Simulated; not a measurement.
These are the eigenvalues of the occupied orbitals of an atom or ion with whole-number occupations (hartree). All-electron calculation, scalar-relativistic Kohn-Sham, BLYP, spin-unpolarised, spherical densities, point nucleus. Program: a radial shooting solver on a logarithmic mesh with Libxc functionals.

| orbital | eigenvalue |
|---|---|
| 1s | -5967.965 |
| 2s | -1178.075 |
| 2p | -919.0547 |
| 3s | -309.7255 |
| 3p | -239.9931 |
| 3d | -192.5706 |
| 4s | -85.11713 |
| 4p | -62.53234 |
| 4d | -44.46061 |
| 4f | -26.78687 |
| 5s | -20.61238 |
| 5p | -13.26603 |
| 5d | -6.91591 |
| 6s | -3.36360 |
| 6p | -1.61811 |
| 5f | -1.12103 |
| 7s | -0.47083 |
| 6d | -0.35573 |

Which element is it, and in what charge state? The configuration may be excited.

Answer. Z = 105, dubnium, charge +1: Db+ in [Rn] 5f14 6d3 7s1. The list shows which subshells hold electrons but not how many an open one holds; the 1s level, -5968 hartree, gives Z - s = 109.3 by -(Z - s)^2/2, which with screening and relativity narrows Z to a few neighbours, and the depths of the outer levels then fix element, charge and occupations together.

The calculation behind this took 0.28 s on one thread (processor not recorded).
